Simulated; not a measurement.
Two structures of CH10BNO, singlet, reached by relaxing down either side of one saddle point (PBE0-D4/def2-TZVP). Energies are electronic, without zero-point energy. Basis: def2-TZVPP and def2-QZVPP; cores frozen in the correlated methods. Extrapolation: Hartree–Fock as exp(−7.88 √X), correlation as X^−2.97. First:

| atom | x (Å) | y (Å) | z (Å) |
| --- | --- | --- | --- |
| B1 | -0.7393 | 0.0199 | -0.6434 |
| C2 | -0.2730 | -1.5109 | -0.5050 |
| H3 | -1.3564 | 0.2695 | -1.6606 |
| H4 | -1.3550 | 0.4466 | 0.3324 |
| H5 | 1.0593 | 0.9652 | 0.2092 |
| N6 | 0.6056 | 0.9533 | -0.7086 |
| H7 | -0.2065 | 0.3559 | 1.7540 |
| O8 | 0.6600 | 0.6082 | 2.1103 |
| H9 | 0.3400 | -1.7122 | 0.3826 |
| H10 | 0.2982 | -1.8604 | -1.3751 |
| H11 | -1.1462 | -2.1665 | -0.4341 |
| H12 | 1.2581 | 0.5952 | -1.3989 |
| H13 | 0.3752 | 1.9086 | -0.9591 |
| H14 | 0.4802 | 1.1276 | 2.8962 |

Second:

| atom | x (Å) | y (Å) | z (Å) |
| --- | --- | --- | --- |
| B1 | -0.9055 | 1.2164 | -1.6630 |
| C2 | -0.0166 | -2.1313 | 0.7105 |
| H3 | -1.2495 | 1.3046 | -2.8077 |
| H4 | -1.6826 | 0.9153 | -0.7991 |
| H5 | 0.5428 | 0.1105 | 1.6656 |
| N6 | 0.4107 | 1.4607 | -1.3202 |
| H7 | 0.8567 | -2.1406 | 1.3652 |
| O8 | 0.8825 | 1.0099 | 1.6351 |
| H9 | -0.2032 | -3.1471 | 0.3641 |
| H10 | 0.1655 | -1.4849 | -0.1480 |
| H11 | -0.8945 | -1.7805 | 1.2554 |
| H12 | 1.1099 | 1.7195 | -1.9955 |
| H13 | 0.7491 | 1.4063 | -0.3671 |
| H14 | 0.2349 | 1.5411 | 2.1046 |

(1) Which bonds change from the first to the second?

(2) Give the saddle point's structure and its height above each. (To be estimated.)

No T1 diagnostic of these runs exceeds 0.011.

## Answers

(1) CH₅B ([BH2][CH3]) + H₂O + NH₃ → BNH₄ ([BH2][NH2]) + CH₄ + H₂O; bonds formed: C2–H7, H5–O8; dative contacts that become bonds: B1–N6; bonds broken: B1–C2, H5–N6, H7–O8.

(2) By the calculation: 2.076 eV above the first and 2.343 eV above the second (CCSD(T) at an estimated basis limit (MP2 extrapolated from triple and quadruple zeta, plus CCSD(T) − MP2 in triple zeta)).
```tsv
atom	x (Å)	y (Å)	z (Å)
B1	-0.6630	0.2352	-0.6786
C2	-0.2458	-1.4171	0.0103
H3	-1.0015	-0.1344	-1.7757
H4	-1.5634	0.6938	-0.0129
H5	0.9075	0.9730	0.6514
N6	0.5419	1.2086	-0.6710
H7	0.1272	-0.4274	0.7898
O8	0.8766	0.3696	1.5940
H9	-0.0359	-1.8870	0.9854
H10	0.5026	-1.8122	-0.6746
H11	-1.2384	-1.7821	-0.2433
H12	1.2473	0.9980	-1.3664
H13	0.2333	2.1586	-0.8338
H14	0.3116	0.8233	2.2253
```

The step is the kind of exchange with an N–H group that builds nitride films in atomic layer and chemical vapour deposition.

Labels in which every atom is bracketed show which atoms are joined, not bond orders.

For scale, one of the runs: CCSD(T)/def2-TZVPP, 264 basis functions (an equivalent command: `dft run in.yaml --threads 4`). Time: 2.4 min of wall clock on 4 CPU threads; the host was shared. Peak host memory: 6.8 GiB.
